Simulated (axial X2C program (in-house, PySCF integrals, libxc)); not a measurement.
# Spin–orbit effects down a group: molecules with Ca, CCSD(T)

All values come from calculations with an axial X2C code built on PySCF integrals, spin-free (one-electron X2C) or two-component (2c: spin–orbit coupling with atomic mean-field Coulomb and Gaunt terms, which also bring small scalar terms), in Dyall basis sets with cores contracted in-house; open shells are unrestricted.

Basis sets: At dyall-cv3z, Br dyall-cv3z, Ca dyall-cv3z, F dyall-av3z, I dyall-cv3z. Frozen shells (counts by l): CaF Ca 3s2p, F 1s, 9 electrons correlated; CaBr Br 3s2p1d, Ca 3s2p, 9 electrons correlated; CaI I 4s3p2d, Ca 3s2p, 9 electrons correlated; CaAt At 5s4p3d1f, Ca 3s2p, 9 electrons correlated. Coupled cluster in natural virtuals with an MP2 remainder. Where the outer core of a metal is frozen, bonds come out longer and ionisation energies lower.

```
molecule   spin-free state  Re (Å)  ωe (cm⁻¹)  De (eV)  2c state  Re 2c (Å)  ωe 2c (cm⁻¹)  De 2c (eV)
     CaF  M_S = 1/2, Λ = 0   2.000      557.5     5.41   Ω = 1/2      2.000         557.4        5.40
    CaBr  M_S = 1/2, Λ = 0   2.658      274.8     3.55   Ω = 1/2      2.659         274.5        3.41
     CaI                 ?       ?          ?        ?         ?          ?             ?           ?
    CaAt  M_S = 1/2, Λ = 0   2.988      208.6     2.65   Ω = 1/2      3.006         201.7        1.90
```

**Question.** Estimate the 2c Re and ωe of CaI as the mean of its neighbours in the table.

**Answer.** Re ≈ 2.832 Å, ωe ≈ 238.1 cm⁻¹. The CCSD(T) runs give the row below, so the estimate misses by -0.070 Å and 9.1 cm⁻¹.

```tsv
molecule	spin-free state	Re (Å)	ωe (cm⁻¹)	De (eV)	2c state	Re 2c (Å)	ωe 2c (cm⁻¹)	De 2c (eV)
CaI	M_S = 1/2, Λ = 0	2.900	229.6	2.96	Ω = 1/2	2.902	229.0	2.67
```

Each entry is the lowest single determinant of a limited PBE0 search at one distance. De goes to single-determinant-based atoms at the same level (for ions the charge split of lowest energy) and is withheld (n/a) where an atom does not fit its ground term or J level. Main or longest-lived isotopes.

Time and hardware: 8 timed runs behind this (inputs of 2 atoms) took 14 to 34 s of wall time each (median 22 s), on one thread of various Arm Neoverse and Intel Xeon processors. The hosts were shared with other jobs, which can slow a run.
